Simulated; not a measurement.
Ionisation ladder of curium, from Cm22+ to Cm43+. Each ion is in the ground configuration listed by NIST, and IE = E(next ion) - E(this ion). Method: Dirac Kohn-Sham, BLYP, spin-unpolarised, spherical densities, finite nucleus; open shells fill j = l - 1/2 first; Fermi nuclear charge, rms radius 5.8153 fm; computed with a radial shooting solver on a logarithmic mesh with Libxc functionals.

species,configuration,E (hartree),"IE, Delta-SCF (eV)","IE, NIST (eV)",kind,error (eV)
Cm22+,[Xe] 4f14 5d6,-31170.8838,580.84,580,theory,+0.8
Cm23+,[Xe] 4f14 5d5,-31149.5383,611.90,611,theory,+0.9
Cm24+,[Xe] 4f14 5d4,-31127.0514,658.39,657,theory,+1.4
Cm25+,[Xe] 4f14 5d3,-31102.8561,690.90,689,theory,+1.9
Cm26+,[Xe] 4f14 5d2,-31077.4659,723.79,723,theory,+0.8
Cm27+,[Xe] 4f14 5d1,-31050.8672,757.03,755,theory,+2.0
Cm28+,[Xe] 4f14,-31023.0470,905.30,910,theory,-4.7
Cm29+,[Kr] 4d10 4f14 5s2 5p5,-30989.7777,940.55,950,theory,-9.4
Cm30+,[Kr] 4d10 4f14 5s2 5p4,-30955.2130,976.04,990,theory,-14.0
Cm31+,[Kr] 4d10 4f14 5s2 5p3,-30919.3441,1011.8,1030,theory,-18.2
Cm32+,[Kr] 4d10 4f14 5s2 5p2,-30882.1625,1145.4,1140,theory,+5.4
Cm33+,[Kr] 4d10 4f14 5s2 5p1,-30840.0716,1184.8,1180,theory,+4.8
Cm34+,[Kr] 4d10 4f14 5s2,-30796.5292,1300.0,1300,theory,0.0
Cm35+,[Kr] 4d10 4f14 5s1,-30748.7548,1340.7,1340,theory,+0.7
Cm36+,[Kr] 4d10 4f14,-30699.4867,1584.7,1480,theory,+104.7
Cm37+,[Kr] 4d10 4f13,-30641.2492,1654.1,1560,theory,+94.1
Cm38+,[Kr] 4d10 4f12,-30580.4637,1724.5,1650,theory,+74.5
Cm39+,[Kr] 4d10 4f11,-30517.0908,1795.9,1730,theory,+65.9
Cm40+,[Kr] 4d10 4f10,-30451.0914,1868.5,1810,theory,+58.5
Cm41+,[Kr] 4d10 4f9,-30382.4267,1942.0,1890,theory,+52.0
Cm42+,[Kr] 4d10 4f8,-30311.0583,2016.6,1980,theory,+36.6
Cm43+,[Kr] 4d10 4f7,-30236.9482,2092.3,2060,theory,+32.3

Reference values: NIST Atomic Spectra Database (exp. = measured, semi-emp. = semi-empirical, theory = theoretical value adopted there). The ionisation energy per charge of the ion left behind rises most, in proportion, at Cm28+ ([Xe] 4f14), from 27.037 to 31.217 eV. Spin polarisation and multiplet splitting are left out, so open shells lie too high by an amount that depends on their filling.

Beside tabulated values, note that spin-unpolarised runs miss the spin-polarisation part of the exchange energy of open shells.

Time and hardware: 23 timed runs behind this needed 0.15 to 0.21 s of wall time each (median 0.17 s), on one thread (processor not recorded).
